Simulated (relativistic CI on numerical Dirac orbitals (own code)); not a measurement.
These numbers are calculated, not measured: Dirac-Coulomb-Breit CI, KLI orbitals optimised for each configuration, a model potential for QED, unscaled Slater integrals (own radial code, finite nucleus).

The strongest absorption lines from the ground level of an ion, among the configurations computed and to levels below about 616 eV (vacuum wavelength in Å, gf): 26.219 (2.3), 31.925 (6.7), 32.210 (1.9), 33.492 (2.1), 50.749 (7.8), 57.313 (2.1), 58.686 (3.8), 60.014 (2.4).

(1) Which ion is it?
A. Mt42+
B. Lr34+
C. Mt40+
D. Cn43+

Results:

(1) C. Mt40+ has 69 electrons and the ground level 5s2 5p6 5d 2D_3/2; the strongest line goes to 5s2 5p6 5f 2F°_5/2. The pattern of lines fixes the number of electrons, and along that sequence the line energies rise steadily with the charge (about as its square where n changes within one kind of shell, about linearly where n is kept but much faster in heavy ions where fine structure, which grows about as Z⁴, sets the gap, and irregularly where shells cross), which fixes Z. Configurations outside the model, such as inner-shell arrays, can give stronger lines. At this charge energies of transitions that change n are usually good to better than 1 %, and those within a shell (Δn = 0) to a few per cent.

LS names give the leading component of a level, which can be under half, so a name can repeat, a term be missing and a line seem to break the LS rules.

Run time: the calculation behind this took 1.5 s on one thread of Intel Xeon 6975P-C (Granite Rapids). The host was shared, so the time is rough.
